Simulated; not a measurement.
A set of 12 reactions (hydrogenolysis), with CCSD(T)/CBS values in kJ/mol:

| reaction | ΔE |
| --- | --- |
| `ClCC(Cl)Cl` + H₂ → `ClCCCl` + HCl | -92.6 |
| `F[SiH2]C1C=NC1` + H₂ → `C1=NCC1` + `F[SiH3]` | -13.7 |
| `[NH2][GeH]([OH])[CH2]F` + H₂ → `[CH3][GeH]([NH2])[OH]` + H–F | -141.4 |
| `[AlH2][Se][SiH3]` + H₂ → `[SiH3][SeH]` + `[AlH3]` | 120.3 |
| `[CH3][Al]([SiH3])[CH2]O` + H₂ → `[CH3][AlH][SiH3]` + CH₃OH | -34.2 |
| `O[SiH](P)S` + H₂ → `O[SiH2]S` + PH₃ | 3.4 |
| `[CH3][Al]([Cl])[I]` + H₂ → `[CH3][AlH][Cl]` + HI | 142.5 |
| `[OH][GeH2][F]` + H₂ → `[F][GeH3]` + H₂O | 21.9 |
| `CC(C)[O][Al]([F])[Cl]` + H₂ → `CC(C)[O][AlH][F]` + HCl | 136.0 |
| `N[SiH](C=O)CO` + H₂ → `N[SiH2]CO` + `C=O` | -34.1 |
| `[F][AlH][SeH]` + H₂ → `[AlH2][SeH]` + H–F | 165.4 |
| `C[SiH](N)CN` + H₂ → `NC[SiH2]N` + CH₄ | -20.4 |

Program: an electronic-structure code. Geometries: PBE0-D4/def2-TZVP. ΔE: electronic, gas phase. CCSD(T)/CBS adds triple-zeta CCSD(T) − MP2 to the extrapolated MP2 energy (def2 sets, frozen cores). This one scheme is used for every species. Functionals use def2-TZVPP. B3LYP here is the variant with VWN-RPA as its local correlation; programs differ in this. Elements past krypton have def2 core potentials. For Ge, I, Se outer-core shells are correlated without core-valence functions, which leaves a few kJ/mol of doubt a bond. Scalar relativity is left out up to krypton. Each species was taken in one conformer, which may not be the lowest.

**Question.** Give the mean, mean absolute and largest difference (level minus CCSD(T)/CBS, kJ/mol) for: r2SCAN-D4, B3LYP-D4, ωB97X-V, B2PLYP, B3LYP, HF/def2-TZVPP, MP2/def2-TZVPP, SCS-MP2/def2-TZVPP, CCSD/def2-TZVPP, CCSD(T)/def2-TZVPP, HF/def2-QZVPP, HF/CBS(def2), MP2/CBS(def2), CCSD/CBS(def2). (Estimate.)

**Answer.** The calculation gave: 
| level | mean | mean absolute | largest |
| --- | --- | --- | --- |
| r2SCAN-D4 | 4.5 | 4.5 | 14.5 |
| B3LYP-D4 | -0.5 | 3.9 | 16.4 |
| ωB97X-V | -2.0 | 5.0 | 15.7 |
| B2PLYP | -4.3 | 6.8 | -9.7 |
| B3LYP | -8.8 | 11.4 | -18.4 |
| HF/def2-TZVPP | -20.0 | 20.7 | -34.7 |
| MP2/def2-TZVPP | 3.1 | 4.2 | 8.4 |
| SCS-MP2/def2-TZVPP | -2.3 | 4.1 | -8.2 |
| CCSD/def2-TZVPP | -7.5 | 7.5 | -12.9 |
| CCSD(T)/def2-TZVPP | -3.1 | 3.9 | -8.6 |
| HF/def2-QZVPP | -20.0 | 20.6 | -35.0 |
| HF/CBS(def2) | -20.0 | 20.6 | -35.1 |
| MP2/CBS(def2) | 6.2 | 7.5 | 15.1 |
| CCSD/CBS(def2) | -4.4 | 4.4 | -7.3 |

The largest T1 diagnostic in the set is 0.015, for `C=O` (customary mark 0.02).

CCSD(T)/CBS is a level of theory with its own doubt, and the functionals carry their triple-zeta basis error, so these figures describe this set and don't rank the functionals.

Wall times of runs on species here (2 to 15 atoms): PBE0-D4/def2-TZVPP single point (35 runs), 0.05 to 4.7 s each on 2 to 4 threads, plus one NVIDIA H100 GPU for 3 of the runs; wB97X-V/def2-TZVPP single point (35 runs), 0.15 to 13 s each on 2 to 4 threads, plus one NVIDIA H100 GPU for 3 of the runs; CCSD(T)/def2-TZVPP single point (35 runs), 0.1 s to 16 min each on 2 to 4 threads, plus one NVIDIA H100 GPU for 6 of the runs; PBE0-D4/def2-TZVP vibrational analysis (28 runs), 0.15 s to 3.1 min each on 2 to 4 threads, plus one NVIDIA H100 GPU for one of the runs. They ran on various AMD EPYC, Arm Neoverse and Intel Xeon processors (where recorded). Some hosts and some GPUs were shared with other jobs. The program was a development build.
